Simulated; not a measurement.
Gas-phase electronic energies from the program, PBE0-D4/def2-TZVP geometries. CCSD(T)/CBS is the MP2 limit (def2-TZVPP, def2-QZVPP) plus CCSD(T) − MP2 in def2-TZVPP, frozen cores. This one scheme is used for every species. One conformer a species, not always the lowest.

`FC[SiH]1CC1` + `BC` → `BC[SiH]1CC1` + `CF`  (formal exchange of groups at the Si–C bond)

| species | CCSD(T)/CBS(def2) energy (Eh) |
| --- | --- |
| `FC[SiH]1CC1` | -507.19105 |
| `BC` | -65.83255 |
| `BC[SiH]1CC1` | -433.40462 |
| `CF` | -139.63461 |

Task: Work out ΔE.

Result: ΔE = (-433.40462) + (-139.63461) − (-507.19105) − (-65.83255) = -0.01563 Eh = -41.0 kJ/mol.

Largest T1 diagnostic among the species: 0.012.

In def2-TZVPP, CCSD(T) changes the Hartree–Fock value by −22.3 kJ/mol (the triples alone add −4.6 kJ/mol) and MP2 changes it by −27.6 kJ/mol. The D4 term adds −6.7 kJ/mol with B3LYP and −3.7 kJ/mol with PBE0; it sums over pairs of atoms, weighted by their polarisabilities, and B3LYP, whose exchange is more repulsive, gets the larger term.

B3LYP here is the variant with VWN-RPA as its local correlation; programs differ in this.

Wall-clock times of runs on species here (5 to 14 atoms): PBE0-D4/def2-TZVPP single point (4 runs), 0.55 to 4.6 s each; CCSD(T)/def2-TZVPP single point (4 runs), 1.5 s to 2.9 min each. They ran on 2 to 4 threads of Arm Neoverse V1 or virtual AMD Turin (where recorded). Some hosts were shared with other jobs. The program was a development build.
